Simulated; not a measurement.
Exchange energies: the exact (Fock) value of the Kohn-Sham orbitals and density-functional approximations, in hartree. Species: As4+ [Ar] 3d10 4s1; Yb [Xe] 4f14 6s2. Method: non-relativistic Kohn-Sham, exchange-only LDA, spin-polarised, spherical densities, point nucleus; computed with a radial shooting solver on a logarithmic mesh with Libxc functionals. Every spin shell is full or empty, so the densities are truly spherical. Functionals are evaluated on that one density, not self-consistently.

| functional | As4+ | Yb |
|---|---|---|
| exact | -80.0801 | -275.620 |
| LDA | -75.523 | -265.19 |
| B88 | -80.214 | -276.60 |
| RPBE | -80.056 | -275.81 |
| PW91 | -80.166 | -276.55 |
| PW86 | -80.220 | -275.51 |
| AM05 | -75.938 | -265.81 |
| SOGGA | -78.046 | -271.12 |
| B86b | -80.214 | -276.45 |
| TASK | -78.149 | -270.71 |

Run times: of two timed runs behind this, the shorter needed 0.16 s of wall time and the longer 0.3 s, on one thread (processor not recorded).
